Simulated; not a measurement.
`CC(C)[O][InH2]` + `[SiH3][GaH][Cl]` → `[SiH3][InH2]` + `CC(C)[O][GaH][Cl]`  (redistribution)

Program: an electronic-structure code. Geometries: PBE0-D4/def2-TZVP. ΔE: electronic, gas phase. CCSD(T)/CBS adds triple-zeta CCSD(T) − MP2 to the extrapolated MP2 energy (def2 sets, frozen cores). Functionals use def2-TZVPP. B3LYP here is the variant with VWN-RPA as its local correlation; programs differ in this. Elements past krypton have def2 core potentials. For Ga, In outer-core shells are correlated without core-valence functions, which leaves a few kJ/mol of doubt a bond. Scalar relativity is left out up to krypton. One conformer a species, not always the lowest.

```json
{"level": "PBE-D4", "ΔE (kJ/mol)": "-27.7", "difference from CCSD(T)/CBS": "0.5"}
{"level": "r2SCAN-D4", "ΔE (kJ/mol)": "-32.0", "difference from CCSD(T)/CBS": "-3.8"}
{"level": "PBE0-D4", "ΔE (kJ/mol)": "-34.5", "difference from CCSD(T)/CBS": "-6.3"}
{"level": "B3LYP-D4", "ΔE (kJ/mol)": "-31.5", "difference from CCSD(T)/CBS": "-3.3"}
{"level": "ωB97X-V", "ΔE (kJ/mol)": "-34.6", "difference from CCSD(T)/CBS": "-6.4"}
{"level": "ωB97M-V", "ΔE (kJ/mol)": "-35.4", "difference from CCSD(T)/CBS": "-7.2"}
{"level": "B2PLYP", "ΔE (kJ/mol)": "-30.7", "difference from CCSD(T)/CBS": "-2.5"}
{"level": "PBE", "ΔE (kJ/mol)": "-24.5", "difference from CCSD(T)/CBS": "3.7"}
{"level": "r2SCAN", "ΔE (kJ/mol)": "-31.0", "difference from CCSD(T)/CBS": "-2.8"}
{"level": "PBE0", "ΔE (kJ/mol)": "-31.6", "difference from CCSD(T)/CBS": "-3.4"}
{"level": "B3LYP", "ΔE (kJ/mol)": "-26.4", "difference from CCSD(T)/CBS": "1.8"}
{"level": "HF/def2-TZVPP", "ΔE (kJ/mol)": "-38.5", "difference from CCSD(T)/CBS": "-10.3"}
{"level": "MP2/def2-TZVPP", "ΔE (kJ/mol)": "-39.4", "difference from CCSD(T)/CBS": "-11.2"}
{"level": "SCS-MP2/def2-TZVPP", "ΔE (kJ/mol)": "-37.3", "difference from CCSD(T)/CBS": "-9.1"}
{"level": "CCSD/def2-TZVPP", "ΔE (kJ/mol)": "-37.8", "difference from CCSD(T)/CBS": "-9.6"}
{"level": "CCSD(T)/def2-TZVPP", "ΔE (kJ/mol)": "-36.7", "difference from CCSD(T)/CBS": "-8.5"}
{"level": "HF/def2-QZVPP", "ΔE (kJ/mol)": "-37.7", "difference from CCSD(T)/CBS": "-9.5"}
{"level": "MP2/def2-QZVPP", "ΔE (kJ/mol)": "-34.2", "difference from CCSD(T)/CBS": "-6.0"}
{"level": "SCS-MP2/def2-QZVPP", "ΔE (kJ/mol)": "-32.7", "difference from CCSD(T)/CBS": "-4.5"}
{"level": "HF/CBS(def2)", "ΔE (kJ/mol)": "-37.6", "difference from CCSD(T)/CBS": "-9.4"}
{"level": "MP2/CBS(def2)", "ΔE (kJ/mol)": "-30.9", "difference from CCSD(T)/CBS": "-2.7"}
{"level": "CCSD/CBS(def2)", "ΔE (kJ/mol)": "-29.2", "difference from CCSD(T)/CBS": "-1.0"}
{"level": "CCSD(T)/CBS", "ΔE (kJ/mol)": "-28.2", "difference from CCSD(T)/CBS": "0"}
```

Largest T1 diagnostic among the species: 0.016.

From PBE to PBE0 (25 % exact exchange), in def2-TZVPP and without D4, ΔE moves by −7.1 kJ/mol. The D4 term adds −5.1 kJ/mol with B3LYP and −2.9 kJ/mol with PBE0; it sums over pairs of atoms, weighted by their polarisabilities, and B3LYP, whose exchange is more repulsive, gets the larger term.

CCSD(T)/CBS has its own doubt, a few kJ/mol and more with outer-core shells, so smaller differences from it don't rank the levels.

Wall times of runs on species here (7 to 14 atoms): PBE0-D4/def2-TZVPP single point (4 runs), 1.1 to 8.5 s each on 2 threads, plus one NVIDIA H100 GPU for 2 of the runs; B3LYP-D4/def2-TZVPP single point (4 runs), 2.1 to 11 s each on 2 threads, plus one NVIDIA H100 GPU for 2 of the runs; B97M-V/def2-TZVPP single point (3 runs), 4.1 to 6.5 s each on 2 threads, plus one NVIDIA H100 GPU for one of the runs; wB97M-V/def2-TZVPP single point (4 runs), 4.1 to 12 s each on 2 threads, plus one NVIDIA H100 GPU for 2 of the runs; CCSD(T)/def2-QZVPP single point, 25 s on one NVIDIA H100 GPU, with 2 threads; PBE0-D4/def2-TZVP vibrational analysis (3 runs), 37 s to 1.9 min each on 2 threads, plus one NVIDIA H100 GPU for one of the runs. The processor was AMD EPYC 7R13 (where recorded). Some hosts and some GPUs were shared, so the times are rough. The program was a development build.
